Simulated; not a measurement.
Reactions of `CCBSC`.

Calculated with an electronic-structure code (gas phase, PBE0-D4/def2-TZVP geometries, no zero-point term in ΔE). CCSD(T)/CBS adds triple-zeta CCSD(T) − MP2 to the extrapolated MP2 energy (def2 sets, frozen cores). This one scheme is used for every species. Triplets are unrestricted, without spin–orbit coupling. def2 core potentials past Kr. For Hf, Se outer-core shells are correlated without core-valence functions, which leaves a few kJ/mol of doubt a bond. Scalar relativity is left out up to krypton. One conformer a species, not always the lowest.

(1) Order these by ΔE at CCSD(T)/CBS, lowest first. (Best estimate.)
A. `CCBSC` → `BSC` + ethylene
B. `CCBSC` + `[SiH3]SS` → `CCSS[SiH3]` + `BSC`
C. `CCBSC` + H₂Se → `CCB[SeH]` + CH₃SH
D. `CCBSC` + H₂ → `BSC` + ethane
E. `CCBSC` + `[Cl][Hf]([Cl])([Cl])[SeH]` → `C[Se][Hf]([Cl])([Cl])[Cl]` + `CCBS`
F. `CCBSC` + silanol → `CSBO[SiH3]` + ethane
G. `CCBSC` → `[CH2]` (triplet) + `CCBS`

Largest T1 diagnostic: 0.014, for `BSC`.

## Answers

(1) F (-119.5 kJ/mol), D (-24.3 kJ/mol), E (-2.8 kJ/mol), C (+9.4 kJ/mol), B (+22.1 kJ/mol), A (+141.0 kJ/mol), G (+427.7 kJ/mol).

Wall times of runs on species here: PBE0-D4/def2-TZVP vibrational analysis (13 runs), 0.15 s to 9.5 min each. They ran on 2 to 4 threads of various AMD EPYC, Arm Neoverse and Intel Xeon processors (where recorded). Some shared hosts; development build.
